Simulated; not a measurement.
Reaction (cleavage of the B–B bond): `BB1OC1F` + `C[NH][ZnH]` → `B[N](C)[ZnH]` + `FC1BO1`

Gas-phase electronic energies from the program, PBE0-D4/def2-TZVP geometries. CCSD(T)/CBS is the MP2 limit (def2-TZVPP, def2-QZVPP) plus CCSD(T) − MP2 in def2-TZVPP, frozen cores. Functionals use def2-TZVPP. B3LYP here is the variant with VWN-RPA as its local correlation; programs differ in this. Scalar relativity is left out up to krypton.

```
             level  ΔE (kJ/mol)
           ωB97X-V       -159.0
               PBE       -151.7
             B3LYP       -156.7
     HF/def2-TZVPP       -157.0
SCS-MP2/def2-TZVPP       -172.6
   CCSD/def2-TZVPP       -166.2
CCSD(T)/def2-TZVPP       -169.9
SCS-MP2/def2-QZVPP       -170.2
```

Q: What does CCSD(T)/CBS give? (An estimate is asked.)

A: the program gave: -165.8 kJ/mol. The listed levels differ from it by 6.8, 14.1, 9.1, 8.8, -6.8, -0.4, -4.1, -4.4 kJ/mol.

Largest T1 diagnostic among the species: 0.016.

The D4 term adds −3.7 kJ/mol with B3LYP and −1.9 kJ/mol with PBE0; it sums over pairs of atoms, weighted by their polarisabilities, and B3LYP, whose exchange is more repulsive, gets the larger term. In def2-TZVPP, CCSD(T) changes the Hartree–Fock value by −12.9 kJ/mol (the triples alone add −3.7 kJ/mol) and MP2 changes it by −18.6 kJ/mol. From PBE to PBE0 (25 % exact exchange), in def2-TZVPP and without D4, ΔE moves by −4.2 kJ/mol.

CCSD(T)/CBS has its own doubt, a few kJ/mol, so smaller differences from it don't rank the levels.

Wall times of runs on species here (6 to 10 atoms): PBE0-D4/def2-TZVPP single point (4 runs), 1.6 to 2.8 s each on 2 to 4 threads; MP2/def2-QZVPP single point (2 runs), 9.5 to 18 s each on 2 threads; PBE0-D4/def2-TZVP relaxation (4 runs), 15 to 34 s each on 2 to 4 threads; PBE0-D4/def2-TZVP vibrational analysis (3 runs), 50 s to 1.8 min each on 2 threads. They ran on various AMD EPYC, Arm Neoverse and Intel Xeon processors. The hosts were shared, and the program was a development build.
